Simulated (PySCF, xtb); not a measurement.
CH8ClNSi2, SMILES C[Si@@H](Cl)N[SiH3].

GFN2-xTB run with xtb at its own geometry gives an orbital gap of 5.31 eV and a dipole moment of 2.31 D.

Geometry: PBE-D3(BJ)/def2-SVP. The structure was generated by enumeration; whether it is a known compound was not checked. The values are those of a single conformer.

Problem. What does M06-2X/def2-TZVP in PySCF give? (The exact figures need the calculation; the answer reports its results.)

Solution. gap 9.92 eV (levels -9.12 and 0.80 eV), dipole 1.90 D.
